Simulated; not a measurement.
Coulomb parameter of the 6d shell of the bohrium ion Bh3+ in the model configuration [Rn] 5f14 6d3 7p1, as a second difference U = [E(n + 0.5) + E(n - 0.5) - 2 E(n)] / (0.5)^2 with all orbitals relaxed. "Bare": the charge of the atom changes with n. "Screened": the 7p shell takes up the change at fixed total charge, which measures U(6d,6d) + U(7p,7p) - 2 U(6d,7p). Method: scalar-relativistic Kohn-Sham, BLYP, spin-unpolarised, spherical densities, finite nucleus; Fermi nuclear charge, rms radius 5.97 fm (estimated from 0.836 A^(1/3) + 0.57 fm); computed with a radial shooting solver on a logarithmic mesh with Libxc functionals. Estimate both.

Answer. U(bare) = 11.103 eV, U(screened by 7p) = 1.506 eV, against the Slater integral F0(6d,6d) = 13.200 eV with frozen orbitals.

Cost: 5 timed runs behind this needed 0.19 s of wall time each, on one thread (processor not recorded).
